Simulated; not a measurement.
Compare A (`N[CH2][GeH]([OH])[F]`) with its isomer B (`N[C](O)(F)[GeH3]`).

Calculated with an electronic-structure code (gas phase, PBE0-D4/def2-TZVP geometries, no zero-point term in ΔE). CCSD(T)/CBS adds triple-zeta CCSD(T) − MP2 to the extrapolated MP2 energy (def2 sets, frozen cores). Functionals use def2-TZVPP. For Ge outer-core shells are correlated without core-valence functions, which leaves a few kJ/mol of doubt a bond. Scalar relativity is left out up to krypton. One conformer a species, not always the lowest.

**Question.** Which isomer does CCSD(T)/CBS put lower? Give the gap. (Estimate.)

**Answer.** The program gave: A, by 51.1 kcal/mol.

**Question.** Give E(B) − E(A) in kcal/mol with ωB97M-V, CCSD/def2-TZVPP, PBE-D4, MP2/def2-TZVPP, HF/def2-TZVPP, PBE0-D4, r2SCAN-D4. (Best estimate.)

**Answer.** The calculation gave: ωB97M-V 47.8, CCSD/def2-TZVPP 50.9, PBE-D4 45.1, MP2/def2-TZVPP 53.8, HF/def2-TZVPP 52.3, PBE0-D4 46.6, r2SCAN-D4 47.3. None reverses the order clearly.

Largest T1 diagnostic: 0.012.

From PBE to PBE0 (25 % exact exchange), in def2-TZVPP and without D4, E(B) − E(A) moves by +1.5 kcal/mol.

Wall times of runs on species here (11 atoms): PBE-D4/def2-TZVPP single point (2 runs), 2.7 to 2.9 s each; CCSD(T)/def2-TZVPP single point (2 runs), 5.4 to 5.6 min each. They ran on 4 threads of Arm Neoverse V1. The hosts were shared, and the program was a development build.
